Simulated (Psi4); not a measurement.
C₃H₁₁Si₃, charge +1, singlet, at a GFN2-xTB geometry (a state made from the parent by changing its charge); WB97X/STO-3G in Psi4.

The Psi4 input:
```
memory 2 GB

molecule {
1 1
  C     1.62216522   -0.45922490   -0.84338670
  Si    0.38337537   -1.73916323   -0.31350314
  C    -1.39476091   -1.20510418   -0.39493616
  Si   -1.70957620    0.42269355    0.65805185
  C    -0.40501302    1.68179612    0.07252196
  Si    1.43455159    1.20002109    0.19069345
  H     1.48411146   -0.19569501   -1.89219992
  H     2.65054294   -0.80756342   -0.74599574
  H     0.78599762   -2.98280475    0.32664587
  H    -1.68606132   -0.97946169   -1.42097005
  H    -2.07939048   -1.97695212   -0.04291549
  H    -1.48520936    0.03871938    2.05370406
  H    -3.08123531    0.84201252    0.38307377
  H    -0.62797222    1.96414769   -0.95780627
  H    -0.54359001    2.59192526    0.65401293
  H     1.80297095    0.85166124    1.56493299
  H     2.32857740    2.17948881   -0.42106704
}

set basis sto-3g
set scf_type pk
set puream true
set d_convergence 1e-8
set dft_radial_points 99
set dft_spherical_points 590

energy('wb97x')
print_variables()
```

The log (banner, timings and long lists left out):

```
   => Loading Basis Set <=

    Name: STO-3G
    Role: ORBITAL
    Keyword: BASIS

         ---------------------------------------------------------
                                   SCF
               by Justin Turney, Rob Parrish, Andy Simmonett
                          and Daniel G. A. Smith
                              RKS Reference
         ---------------------------------------------------------

  ==> Geometry <==

    Molecular point group: c1
    Full point group: C1

    Geometry (in Angstrom), charge = 1, multiplicity = 1:

       Center              X                  Y                   Z               Mass
    ------------   -----------------  -----------------  -----------------  -----------------
         C            1.618766975616    -0.447693144455    -0.847068161106    12.000000000000
         SI           0.379977125616    -1.727631474455    -0.317184601106    27.976926534650
         C           -1.398159154384    -1.193572424455    -0.398617621106    12.000000000000
         SI          -1.712974444384     0.434225305545     0.654370388894    27.976926534650
         C           -0.408411264384     1.693327875545     0.068840498894    12.000000000000
         SI           1.431153345616     1.211552845545     0.187011988894    27.976926534650
         H            1.480713215616    -0.184163254455    -1.895881381106     1.007825032230
         H            2.647144695616    -0.796031664455    -0.749677201106     1.007825032230
         H            0.782599375616    -2.971272994455     0.322964408894     1.007825032230
         H           -1.689459564384    -0.967929934455    -1.424651511106     1.007825032230
         H           -2.082788724384    -1.965420364455    -0.046596951106     1.007825032230
         H           -1.488607604384     0.050251135545     2.050022598894     1.007825032230
         H           -3.084633554384     0.853544275545     0.379392308894     1.007825032230
         H           -0.631370464384     1.975679445545    -0.961487731106     1.007825032230
         H           -0.546988254384     2.603457015545     0.650331468894     1.007825032230
         H            1.799572705616     0.863192995545     1.561251528894     1.007825032230
         H            2.325179155616     2.191020565545    -0.424748501106     1.007825032230

  Running in c1 symmetry.

  Rotational constants: A =      0.06839  B =      0.06232  C =      0.03564 [cm^-1]
  Rotational constants: A =   2050.13125  B =   1868.22948  C =   1068.36265 [MHz]
  Nuclear repulsion =  432.201556679316582

  Charge       = 1
  Multiplicity = 1
  Electrons    = 70
  Nalpha       = 35
  Nbeta        = 35

  ==> Algorithm <==

  SCF Algorithm Type is PK.
  DIIS enabled.
  MOM disabled.
  Fractional occupation disabled.
  Guess Type is SAD.
  Energy threshold   = 1.00e-06
  Density threshold  = 1.00e-08
  Integral threshold = 1.00e-12

  ==> Primary Basis <==

  Basis Set: STO-3G
    Blend: STO-3G
    Number of shells: 35
    Number of basis functions: 53
    Number of Cartesian functions: 53
    Spherical Harmonics?: true
    Max angular momentum: 1

  ==> DFT Potential <==

   => LibXC <=

    Version 7.1.2
    S. Lehtola, C. Steigemann, M. J. T. Oliveira, and M. A. L. Marques,  SoftwareX 7, 1–5 (2018) (10.1016/j.softx.2017.11.002)

   => Composite Functional: WB97X <=

    wB97X Hyb-GGA Exchange-Correlation Functional

    J.-D. Chai and M. Head-Gordon,  J. Chem. Phys. 128, 084106 (2008) (10.1063/1.2834918)

    Deriv               =              1
    GGA                 =           TRUE
    Meta                =          FALSE

    Exchange Hybrid     =           TRUE
    MP2 Hybrid          =          FALSE

   => Exchange-Correlation Functionals <=

    1.0000   wB97X range-separated functional

   => Exact (HF) Exchange <=

    0.8423            HF,LR [omega = 0.3000]
    0.1577               HF

   => LibXC Density Thresholds  <==

    XC_HYB_GGA_XC_WB97X:  1.00E-14

   => Molecular Quadrature <=

    Radial Scheme          =       TREUTLER
    Pruning Scheme         =           NONE
    Nuclear Scheme         =       TREUTLER

    Blocking Scheme        =         OCTREE
    BS radius alpha        =              1
    Pruning alpha          =              1
    Radial Points          =             99
    Spherical Points       =            590
    Total Points           =         911549
    Total Blocks           =           6217
    Max Points             =            256
    Max Functions          =             50
    Weights Tolerance      =       1.00E-15

  ==> Integral Setup <==

  Using in-core PK algorithm.
   Calculation information:
      Number of atoms:                  17
      Number of AO shells:              35
      Number of primitives:            105
      Number of atomic orbitals:        53
      Number of basis functions:        53

      Integral cutoff                 1.00e-12
      Number of threads:                 1

  Performing in-core PK
  Using 3073788 doubles for integral storage.
  We computed 169542 shell quartets total.
  Whereas there are 198765 unique shell quartets.

  Computing range-separated integrals for PK
  We computed 169542 wK shell quartets total.
  Whereas there are 198765 wK unique shell quartets.

  ==> DiskJK: Disk-Based J/K Matrices <==

    J tasked:                  Yes
    K tasked:                  Yes
    wK tasked:                 Yes
    Omega:               3.000E-01
    Schwarz Cutoff:          1E-12

  Minimum eigenvalue in the overlap matrix is 2.4375103570E-01.
  Reciprocal condition number of the overlap matrix is 1.0344785793E-01.
    Using symmetric orthogonalization.

  ==> Pre-Iterations <==

  SCF Guess: Superposition of Atomic Densities via on-the-fly atomic UHF (no occupation information).

   -------------------------
    Irrep   Nso     Nmo
   -------------------------
     A         53      53
   -------------------------
    Total      53      53
   -------------------------

  ==> Iterations <==

                        Total Energy        Delta E     RMS |[F,P]|

   @RKS iter SAD:  -973.01537463811951   -9.73015e+02   0.00000e+00
   @RKS iter   1:  -977.71022423303316   -4.69485e+00   5.11058e-03 DIIS/ADIIS
   @RKS iter   2:  -977.77096607993872   -6.07418e-02   1.57598e-03 DIIS/ADIIS
   @RKS iter   3:  -977.77541506750799   -4.44899e-03   3.10929e-04 DIIS/ADIIS
   @RKS iter   4:  -977.77563170565350   -2.16638e-04   1.19109e-04 DIIS/ADIIS
   @RKS iter   5:  -977.77566440213161   -3.26965e-05   1.16414e-05 DIIS
   @RKS iter   6:  -977.77566524407791   -8.41946e-07   3.42529e-06 DIIS
   @RKS iter   7:  -977.77566530657441   -6.24965e-08   1.70978e-06 DIIS
   @RKS iter   8:  -977.77566531731031   -1.07359e-08   1.76861e-07 DIIS
   @RKS iter   9:  -977.77566531755497   -2.44654e-10   3.59599e-08 DIIS
   @RKS iter  10:  -977.77566531756679   -1.18234e-11   8.79264e-09 DIIS
  Energy and wave function converged.

  ==> Post-Iterations <==

   Electrons on quadrature grid:
      Ntotal   =   70.0000012469 ; deviation = 1.247e-06

    Orbital Energies [Eh]
    ---------------------

    Doubly Occupied:

       1A    -65.675675     2A    -65.547743     3A    -65.547727
       4A    -10.229535     5A    -10.229493     6A    -10.175485
       7A     -5.490022     8A     -5.366226     9A     -5.365870
      10A     -3.796796    11A     -3.788962    12A     -3.787510
      13A     -3.668402    14A     -3.668188    15A     -3.667107
      16A     -3.666410    17A     -3.666405    18A     -3.665906
      19A     -1.006056    20A     -0.960440    21A     -0.927040
      22A     -0.792382    23A     -0.759063    24A     -0.737522
      25A     -0.690055    26A     -0.664539    27A     -0.636579
      28A     -0.626979    29A     -0.598548    30A     -0.573354
      31A     -0.550299    32A     -0.534544    33A     -0.530700
      34A     -0.512092    35A     -0.496890

    Virtual:

      36A     -0.123697    37A      0.076833    38A      0.183276
      39A      0.187733    40A      0.224791    41A      0.243404
      42A      0.244142    43A      0.261430    44A      0.277150
      45A      0.308013    46A      0.311861    47A      0.334173
      48A      0.418833    49A      0.419216    50A      0.432310
      51A      0.445715    52A      0.454316    53A      0.481337

    Final Occupation by Irrep:
              A
    DOCC [    35 ]
    NA   [    35 ]
    NB   [    35 ]

  @RKS Final Energy:  -977.77566531756679

   => Energetics <=

    Nuclear Repulsion Energy =            432.2015566793165817
    One-Electron Energy =               -2201.7033291757629740
    Two-Electron Energy =                 852.6179057774539842
    DFT Exchange-Correlation Energy =     -60.8917985985743613
    Empirical Dispersion Energy =           0.0000000000000000
    VV10 Nonlocal Energy =                  0.0000000000000000
    Total Energy =                       -977.7756653175667907

Computation Completed

Properties will be evaluated at   0.000000,   0.000000,   0.000000 [a0]

Properties computed using the SCF density matrix

 Multipole Moments:

 ------------------------------------------------------------------------------------
     Multipole            Electronic (a.u.)      Nuclear  (a.u.)        Total (a.u.)
 ------------------------------------------------------------------------------------

 L = 1.  Multiply by 2.5417464519 to convert [e a0] to [Debye]
 Dipole X            :          0.7878811           -0.4559442            0.3319369
 Dipole Y            :         -3.1504985            1.5472218           -1.6032767
 Dipole Z            :          0.0604022           -0.4939438           -0.4335416
 Magnitude           :                                                    1.6937049

 ------------------------------------------------------------------------------------

  Variable Map:
  ----------------------------------------------------------------------------
  "CURRENT ENERGY"              =>    -977.775665317567
  "CURRENT REFERENCE ENERGY"    =>    -977.775665317567
  "DD SOLVATION ENERGY"         =>       0.000000000000
  "DFT FUNCTIONAL TOTAL ENERGY" =>    -977.775665317567
  "DFT TOTAL ENERGY"            =>    -977.775665317567
  "DFT VV10 ENERGY"             =>       0.000000000000
  "DFT XC ENERGY"               =>     -60.891798598574
  "GRID ELECTRONS ALPHA"        =>      35.000000623449
  "GRID ELECTRONS BETA"         =>      35.000000623449
  "GRID ELECTRONS TOTAL"        =>      70.000001246898
  "NUCLEAR REPULSION ENERGY"    =>     432.201556679317
  "ONE-ELECTRON ENERGY"         =>   -2201.703329175763
  "PCM POLARIZATION ENERGY"     =>       0.000000000000
  "PE ENERGY"                   =>       0.000000000000
  "SCF ITERATION ENERGY"        =>    -977.775665317567
  "SCF ITERATIONS"              =>      10.000000000000
  "SCF TOTAL ENERGY"            =>    -977.775665317567
  "TWO-ELECTRON ENERGY"         =>     852.617905777454
  "XC GRID RADIAL POINTS"       =>      99.000000000000
  "XC GRID SPHERICAL POINTS"    =>     590.000000000000
  "XC GRID TOTAL POINTS"        =>  911549.000000000000

  Array Variable Map:
  ----------------------------------------------------------------------------
  "CURRENT DIPOLE"              =>       0.331936857953 ... -0.433541551890 1 by 3
  "SCF DIPOLE"                  =>       0.331936857953 ... -0.433541551890 1 by 3
  "SCF TOTAL ENERGIES"          =>    -973.015374638120 ... -977.775665317567 1 by 11
```
